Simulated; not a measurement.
Rn47+, configuration [Kr] 4d3. All-electron calculation, Dirac Kohn-Sham, PBE, spin-unpolarised, spherical densities, point nucleus; open shells are shared between the two j in proportion to 2j + 1. Program: a radial shooting solver on a logarithmic mesh with Libxc functionals.

Normalised radial functions P(r) = r R(r) (large component), r in bohr:

```
   r/bohr * 4p1/2 (the largest magnitude, 2.05, reaches the edge; | marks zero)
 0.001523                             |*
 0.001936                             |*
 0.002442                             |*
 0.003104                             | *
 0.003946                             | *
 0.005016                             |  *
 0.006377                             |   *
 0.008106                             |    *
  0.01031                             |     *
   0.0131                             |       *
  0.01665                             |         *
  0.02117                             |          *
   0.0267                             |           *
  0.03394                             |          *
  0.04315                             |       *
  0.05485                             | *
  0.06973                       *     |
  0.08864               *             |
   0.1127            *                |
   0.1433                 *           |
   0.1821                             |*
   0.2315                             |                *
   0.2943                             |                          *
   0.3712                             |                        *
   0.4718                             |              *
   0.5998                             |     *
   0.7625                             |*
   0.9694                             *
```

4p1/2: eigenvalue -2917.6 eV, 2 radial nodes at r = 0.0591, 0.179 bohr, <r> = 0.322 bohr, 90 % of the charge inside 0.461 bohr.

The calculation behind this took 0.15 s of wall time on one thread (processor not recorded).
